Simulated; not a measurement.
The numbers below are computed, except where a source is named.
Si III, configuration [Ne] 3s1 4s1 (not the ground configuration).

Level of theory: Dirac Kohn-Sham, LDA (Slater exchange, Perdew-Zunger correlation), spin-unpolarised, spherical densities, finite nucleus; Fermi nuclear charge, rms radius 3.1224 fm (a radial shooting solver on a logarithmic mesh with Libxc functionals).

Energy parts (Ry):
| part | energy |
|---|---|
| total | -574.43463 |
| kinetic | 575.66521 |
| electron-nucleus | -1350.22548 |
| Hartree | 237.87782 |
| exchange-correlation | -37.75219 |

Orbitals (lengths in bohr, moments of r in powers of bohr; <r^-3> diverges for s and p1/2; r(max) is where P^2 peaks; r(90%) holds 90 % of the orbital's charge):
orbital  occ.  eigenvalue (Ry)  r(90%)  <r^-3>   r(max)      <r^4>
1s1/2       2        -132.9104   0.200       -  0.07284  0.0007290
2s1/2       2        -12.31893   0.896       -   0.4553     0.2755
2p1/2       2         -9.18559   0.897       -   0.3851     0.2859
2p3/2       4         -9.13762   0.901   48.35   0.3867     0.2901
3s1/2       1         -2.42638    2.79       -    1.635      25.64
4s1/2       1         -0.90409    6.15       -    4.130      619.3

The highest occupied level is 4s1/2 at -12.301 eV. The electron density at the nucleus is 1891 e/bohr^3. The density falls to 0.001 e/bohr^3 at r = 4.77 bohr.

Cost: the calculation behind this took 0.06 s of wall time on one thread (processor not recorded).
